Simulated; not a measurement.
Sr2+, 36 electrons, occupied as [Kr].

All-electron calculation, scalar-relativistic Kohn-Sham, exchange-only B88, spin-unpolarised, spherical densities, point nucleus. Program: a radial shooting solver on a logarithmic mesh with Libxc functionals.

Energy parts (eV):
total: -86465.763
kinetic: 88716.116
electron-nucleus: -207818.718
Hartree: 35447.422
exchange: -2810.583

Orbitals (lengths in bohr, moments of r in powers of bohr; r(max) is where P^2 peaks):
| orbital | occ. | eigenvalue (eV) | r(max) | <r> |
|---|---|---|---|---|
| 1s | 2 | -15953.72 | 0.02553 | 0.03916 |
| 2s | 2 | -2171.198 | 0.1451 | 0.1725 |
| 2p | 6 | -1930.932 | 0.1160 | 0.1504 |
| 3s | 2 | -346.2462 | 0.4358 | 0.4922 |
| 3p | 6 | -268.7365 | 0.4306 | 0.4986 |
| 3d | 10 | -140.6970 | 0.3763 | 0.4984 |
| 4s | 2 | -53.4967 | 1.189 | 1.353 |
| 4p | 6 | -35.3193 | 1.323 | 1.554 |

The highest occupied level is 4p at -35.319 eV. For comparison, the ionisation energy in NIST's Atomic Spectra Database is 42.884 eV (measured). In exact Kohn-Sham theory the highest level is minus the ionisation energy, but local and semilocal functionals leave it too shallow, through self-interaction and a potential that decays too fast; potentials with the right tail come closer. Summed over all electrons, <r^2> = 26.38 bohr^2, which gives a Langevin (diamagnetic) susceptibility term of -20.9 x 10^-6 cm^3/mol. The density falls to 0.001 e/bohr^3 at r = 3.35 bohr.

Run time: the run behind this took 0.1 s of wall time on one thread (processor not recorded).
